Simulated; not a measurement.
Consider the substitution at a C–N bond: `NC[SiH3]` + `N[SiH2]F` → `F[SiH2]NC[SiH3]` + NH₃.

Program: an electronic-structure code. Geometries: PBE0-D4/def2-TZVP. ΔE: electronic, gas phase. CBS: MP2 limit from def2 TZ/QZ plus the TZ coupled-cluster correction, frozen cores. This one scheme is used for every species. Functionals use def2-TZVPP. One conformer a species, not always the lowest.

(1) Is it downhill or uphill in electronic energy at CCSD(T)/CBS, and by how much? (An estimate is asked.)

(2) What do these levels give: PBE0-D4, B2PLYP, MP2/def2-TZVPP, SCS-MP2/def2-TZVPP, MP2/def2-QZVPP, CCSD/CBS(def2)? (Best estimate.)

Largest T1 diagnostic among the species: 0.011.

Answers

(1) The calculation gave: Nearly level: ΔE = +0.4 kcal/mol.

(2) Computed: PBE0-D4 0.3, B2PLYP 1.7, MP2/def2-TZVPP 0.5, SCS-MP2/def2-TZVPP 1.0, MP2/def2-QZVPP 0.4, CCSD/CBS(def2) 0.9 kcal/mol.

The D4 term adds −2.2 kcal/mol with B3LYP and −1.3 kcal/mol with PBE0; it sums over pairs of atoms, weighted by their polarisabilities, and B3LYP, whose exchange is more repulsive, gets the larger term. In def2-TZVPP, CCSD(T) changes the Hartree–Fock value by −3.0 kcal/mol (the triples alone add −0.5 kcal/mol) and MP2 changes it by −3.1 kcal/mol.

B3LYP here is the variant with VWN-RPA as its local correlation; programs differ in this.

Wall times of runs on species here (4 to 13 atoms): PBE0-D4/def2-TZVPP single point (4 runs), 0.46 to 2.2 s each on 2 to 4 threads; PBE0-D4/def2-TZVP vibrational analysis (3 runs), 7.5 to 81 s each on 2 threads. They ran on various AMD EPYC, Arm Neoverse and Intel Xeon processors (where recorded). Some hosts were shared with other jobs. The program was a development build.
